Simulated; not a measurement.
Relaxation of C$_{2}$H$_{3}$OSi (7 atoms, charge -1, multiplicity 1), to a largest force component of 0.015 eV/Å in at most 40 steps.

Computed with RKS B3LYP/6-31G* in the program.

```xyz
7
Properties=species:S:1:pos:R:3
C -0.709 1.286 -0.271
C 0.268 0.483 0.095
Si 0.769 -0.751 1.278
O 1.146 -2.179 0.380
H -0.549 2.164 -0.929
H -1.796 1.191 -0.014
H 1.606 -2.875 0.852
```

Task: Where does it end, and by what steps?

Result: The run converged. Limits of this set-up: an anion without diffuse functions, the dipole of an ion depends on the origin. After 12 steps the energy has fallen by 0.318 eV; C2 moved furthest, 0.40 Å.

| step | energy less start (eV) | largest force component (eV/Å) | accepted |
| --- | --- | --- | --- |
| 0 | 0.0000 | 1.327 | yes |
| 1 | -0.0847 | 1.135 | yes |
| 2 | -0.1617 | 0.929 | yes |
| 3 | -0.2028 | 0.761 | yes |
| 4 | -0.2906 | 0.714 | yes |
| 5 | -0.2706 | 0.241 | no |
| 6 | -0.3145 | 0.257 | yes |
| 7 | -0.3068 | 0.130 | no |
| 8 | -0.3173 | 0.129 | yes |
| 9 | -0.3178 | 0.057 | yes |
| 10 | -0.3178 | 0.048 | yes |
| 11 | -0.3090 | 0.101 | no |
| 12 | -0.3181 | 0.004 | yes |

```xyz
7
Properties=species:S:1:pos:R:3
C -0.769 1.274 -0.261
C -0.033 0.331 0.305
Si 0.970 -0.730 1.264
O 1.119 -2.198 0.298
H -0.364 2.050 -0.934
H -1.861 1.367 -0.124
H 1.672 -2.776 0.843
```

Whether the end is a true minimum wasn't checked by a vibrational analysis.

Time of the run: 20 s on 1 thread of Intel(R) Xeon(R) 6975P-C (Granite Rapids), with other jobs on the host, peak memory 0.15 GiB.
